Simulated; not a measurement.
Program: an electronic-structure code. Geometries: PBE0-D4/def2-TZVP. ΔE: electronic, gas phase. CCSD(T)/CBS adds triple-zeta CCSD(T) − MP2 to the extrapolated MP2 energy (def2 sets, frozen cores). Double bonds are as drawn, so ΔE can hold a change between cis and trans. Functionals use def2-TZVPP. B3LYP here is the variant with VWN-RPA as its local correlation; programs differ in this. HSE06 is defined as in plane-wave codes. One conformer a species, not always the lowest.

Reaction (substitution at a C–C bond): `C/C(F)=C\F` + `C[NH][AlH][SH]` → `C[N](C)[AlH][SH]` + `F/C=C/F`

| level | ΔE (kJ/mol) | difference from CCSD(T)/CBS |
| --- | --- | --- |
| LDA (SPW92) | 57.5 | 0.3 |
| PBE0-D4 | 57.8 | 0.6 |
| B3LYP-D4 | 55.6 | -1.6 |
| r2SCAN0-D4 | 60.9 | 3.7 |
| HSE06-D4 | 57.8 | 0.6 |
| CAM-B3LYP-D4 | 57.7 | 0.5 |
| ωB97X-V | 57.4 | 0.2 |
| PBE-QIDH | 58.9 | 1.7 |
| BLYP | 57.5 | 0.3 |
| BHLYP | 60.5 | 3.3 |
| CAM-B3LYP | 59.8 | 2.6 |
| LC-ωPBE | 61.6 | 4.4 |
| CCSD/def2-SVP | 51.6 | -5.6 |
| SCS-MP2/def2-QZVPP | 56.3 | -0.9 |
| HF/CBS(def2) | 60.5 | 3.3 |
| CCSD/CBS(def2) | 58.6 | 1.4 |
| CCSD(T)/CBS | 57.2 | 0 |

Largest T1 diagnostic among the species: 0.012.

The D4 term adds −3.6 kJ/mol with B3LYP and −2.0 kJ/mol with PBE0; it sums over pairs of atoms, weighted by their polarisabilities, and B3LYP, whose exchange is more repulsive, gets the larger term. At CCSD(T), def2-SVP lies −6.8 kJ/mol from the extrapolated value and def2-TZVPP −2.7 kJ/mol.

CCSD(T)/CBS has its own doubt, a few kJ/mol and more with outer-core shells, so smaller differences from it don't rank the levels.

Wall-clock times of runs on species here (6 to 10 atoms): HSE06-D4/def2-TZVPP single point, 2.5 s on 2 threads; PBE0-D4/def2-TZVP vibrational analysis (3 runs), 17 s to 5.3 min each on 2 to 4 threads. They ran on Arm Neoverse N1 or Intel Xeon Platinum 8488C (where recorded). Some hosts were shared with other jobs. The program was a development build.
